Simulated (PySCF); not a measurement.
# Electron correlation in Mn+ (manganese, charge +1)

[Ar] 3d6, high-spin 5D determinant (an excited configuration). Computed with PySCF 2.14 in x2c-TZVPPall (6s5p4d2f1g, 64 functions), with the spin-free X2C one-electron Hamiltonian (Gaussian nucleus). Frozen: [Ne]; 14 electrons correlated.

```csv
level,correlation energy (mhartree)
CCSD,-458.33
(T),-10.69
CCSD(T),-469.02
```

Diagnostics: T1 = 0.010, D1 = 0.0256, largest double amplitude 0.029.

Q: Is a single reference adequate?

A: Yes: T1 lies below 0.03 and no double amplitude reaches 0.07.

This basis was not built for core-valence correlation, so the inner-shell part is incomplete.
